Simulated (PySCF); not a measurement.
Isomers of [C8H9]+ (charge +1), one GFN2-xTB conformer each. Single-point energies are computed at PBE0/pcSseg-1 (PySCF, gas phase, no added dispersion term), electronic only.

```
                SMILES  GFN2-xTB relative energy (kcal/mol)
     [CH2+]c1cccc(C)c1                                 11.2
        Cc1cccc[cH+]c1                                  0.0
        C[CH+]c1ccccc1                                  2.7
C=C[C@@H]1C=CC=C[CH+]1                                 27.4
```

Conformers: `[CH3:1][CH+:2][c:3]1[cH:4][cH:5][cH:6][cH:7][cH:8]1` (charge +1) with C1–C2–C3–C4 0°; `[CH2:1]=[CH:2][C@@H:3]1[CH:4]=[CH:5][CH:6]=[CH:7][CH+:8]1` (charge +1) with C1–C2–C3–C4 -115°.

What does PBE0/pcSseg-1 give for the same structures?

| SMILES | PBE0/pcSseg-1 E (Eh) | PBE0/pcSseg-1 (kcal/mol) | GFN2-xTB (kcal/mol) | point group |
| --- | --- | --- | --- | --- |
| Cc1cccc[cH+]c1 | -309.56900 | 0.0 | 0.0 | Cs |
| C[CH+]c1ccccc1 | -309.56411 | 3.1 | 2.7 | Cs |
| [CH2+]c1cccc(C)c1 | -309.55173 | 10.8 | 11.2 | – |
| C=C[C@@H]1C=CC=C[CH+]1 | -309.51644 | 33.0 | 27.4 | Cs |

Both levels put the same isomer lowest; measured from each level's own lowest isomer, the values differ by up to 5.6 kcal/mol (C=C[C@@H]1C=CC=C[CH+]1: 27.4 against 33.0). Neighbours under 5.0 kcal/mol apart (Cc1cccc[cH+]c1 and C[CH+]c1ccccc1) can change places with a better method, another conformer or zero-point energy.

Which frontier levels and rotational constants go with these structures?

| SMILES | HOMO (eV, PBE0/pcSseg-1) | LUMO (eV) | A, B, C (MHz) |
| --- | --- | --- | --- |
| Cc1cccc[cH+]c1 | -13.17 | -7.51 | 3740, 1916, 1277 |
| C[CH+]c1ccccc1 | -12.54 | -8.41 | 5008, 1507, 1166 |
| [CH2+]c1cccc(C)c1 | -12.42 | -8.79 | 3699, 1864, 1249 |
| C=C[C@@H]1C=CC=C[CH+]1 | -12.26 | -8.47 | 4757, 1527, 1241 |

As an exercise, what shares would exp(−E/RT) give at 298.15 K from these electronic energies alone (no entropy, no degeneracies)?

RT = 0.592 kcal/mol: Cc1cccc[cH+]c1 99.4 %, C[CH+]c1ccccc1 0.6 %, [CH2+]c1cccc(C)c1 under 0.1 %, C=C[C@@H]1C=CC=C[CH+]1 under 0.1 %.

Time and hardware: 4 timed runs behind this (PBE0/pcSseg-1 NMR shielding; inputs of 17 atoms) took 16 to 39 s of wall time each, on one thread of Intel Xeon 6975P-C (where recorded). Some hosts were shared with other jobs.
